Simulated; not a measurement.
Here is a job for the program.
Input:
```yaml
crystal:
  periodic: [false, false, false]
  atoms:
    - {symbol: F, position_ang: [1.28249365, -1.06843622, -0.11172530]}
    - {symbol: Ge, position_ang: [-0.00000000, -0.00000000, -0.00000000]}
    - {symbol: F, position_ang: [0.58041552, 1.56903814, 0.00809899]}
    - {symbol: F, position_ang: [-1.01772117, -0.21135552, -1.31087792]}
    - {symbol: F, position_ang: [-0.84518800, -0.28924641, 1.41450423]}
basis:
  gaussian:
    orbitals: STO-3G
hamiltonian:
  xc: r2scan
magnetization: {spin_polarized: true, initial_magnetization: 2}
```

### Question
What does this run give for the <S^2>, number of basis functions, total energy?

### Answer

```yaml
"<S^2>": 2.003
number_of_basis_functions: 38
total_energy: -2446.3833 Eh
```

This is a triplet of GeF₄ at a fixed geometry, an excited state: the molecule's ground state is a closed-shell singlet.

### Question
Roughly what does it cost on one core?

### Answer
about 3 core-minutes (a rough figure).
